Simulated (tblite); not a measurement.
C₅H₁₁NP (charge +1).
Z-matrix (Å and degrees, GFN2-xTB geometry), rows numbered from 1:
```
C 
N   1  1.4552
C   2  1.4594  1  113.98
P   2  1.6535  1  118.89  3   151.13
C   4  1.8103  2  112.53  1   163.61
C   4  1.7924  2  125.18  1   -32.23
C   6  1.3440  4   67.14  2    93.69
H   1  1.0902  2  108.29  3    59.50
H   1  1.0926  2  112.30  3   -60.30
H   1  1.0894  2  110.05  3   177.90
H   3  1.0904  2  108.25  1   -61.61
H   3  1.0921  2  111.94  1    57.92
H   3  1.0881  2  110.50  1   179.80
H   5  1.0904  4  109.28  2   -42.30
H   5  1.0892  4  107.77  2  -161.94
H   5  1.0902  4  110.74  2    78.88
H   6  1.0711  4  152.11  7  -177.44
H   7  1.0714  4  151.17  6   178.68
```

Calculated harmonic vibrations of the isolated species, GFN2-xTB (tblite), most abundant isotopes, no scaling. The method is semi-empirical: single wavenumbers can be off by several per cent or more. One conformer, not necessarily the lowest.

Harmonic wavenumbers (cm⁻¹): 54.1, 129.7, 138.5, 156.1, 180.7, 194.8, 226.1, 232.2, 283.2, 336.6, 357.8, 605.8, 686.3, 700.3, 772.8, 786.8, 841.2, 846.7, 888.7, 941.1, 994.6, 1020.5, 1030.9, 1069.1, 1109.2, 1178.1, 1253.3, 1298.3, 1376.2, 1387.4, 1408.5, 1417.2, 1447.8, 1457.8, 1466.3, 1478.9, 1559.7, 2973.1, 2978.9, 2988.2, 2992.5, 3009.3, 3013.0, 3014.7, 3019.6, 3035.5, 3122.2, 3140.3.

A = 3060, B = 2017, C = 1398 MHz; mass 116.063 u (most abundant isotopes); point group C1, symmetry number 1.

Problem. Zero-point energy?

Solution. Half the sum of the wavenumbers: 32300 cm⁻¹ = 386.40 kJ/mol.

Problem. Give the ideal-gas entropy at 273.15 K and 1 bar in the rigid-rotor, harmonic-oscillator model (classical rotation).

Solution. Translation 166.33, rotation 116.11, vibration 106.69: S = 389.1 J/(mol K).

Problem. And Cp and H(273.15 K) − H(0)?

Solution. Cp = 145.74 J/(mol K), of which vibrations give 112.48 (their classical limit is 48 R = 399.1); H(273.15 K) − H(0) = 25.10 kJ/mol without the zero-point energy, 16.01 from vibrations.

Problem. Which modes carry the vibrational entropy at 273.15 K?

Solution. 54.1 cm⁻¹: 18.78; 129.7 cm⁻¹: 11.64; 138.5 cm⁻¹: 11.12; 156.1 cm⁻¹: 10.17; 180.7 cm⁻¹: 9.03; 194.8 cm⁻¹: 8.46 J/(mol K); the other 42 give 37.49 together.

Problem. How do the functions run with temperature in this model?

Solution. 
| T (K) | S (J/(mol K)) | Cp (J/(mol K)) | H − H(0) (kJ/mol) | G − H(0) (kJ/mol) | ln q(vib) |
| --- | --- | --- | --- | --- | --- |
| 50 | 234.3 | 50.9 | 1.96 | -9.76 | 0.30 |
| 100 | 279.4 | 81.1 | 5.29 | -22.65 | 1.29 |
| 298.15 | 402.3 | 155.1 | 28.86 | -91.08 | 6.42 |
| 373.15 | 440.1 | 182.6 | 41.53 | -122.69 | 8.33 |
| 500 | 499.4 | 223.4 | 67.37 | -182.33 | 11.47 |
| 750 | 601.8 | 281.6 | 131.02 | -320.36 | 17.36 |
| 1000 | 688.5 | 320.7 | 206.59 | -481.94 | 22.80 |

q(vib) and H(0) count from the zero-point level.

Problem. Blend soft modes into free rotors: weight 1/[1 + (100 cm⁻¹/ν̃)⁴] for the oscillator and the rest for a rotor with moment μB/(μ + B), μ = h/(8π²ν), B = 10⁻⁴⁴ kg m². What vibrational entropy results?

Solution. 102.01 J/(mol K) in place of 106.69, which changes −T·S at 273.15 K by +1.28 kJ/mol.

Problem. What must be added to the electronic energy to get the Gibbs energy at 273.15 K and 1 bar?

Solution. ZPE + [H(273.15 K) − H(0)] − T·S = 386.40 + 25.10 − 106.29 = 305.21 kJ/mol.

Hindered rotation and anharmonicity are outside this model. Other conformers, if any are populated, would add a mixing term that is left out. The structure is chiral; the term R ln 2 for an equal mix with its mirror image is left out.
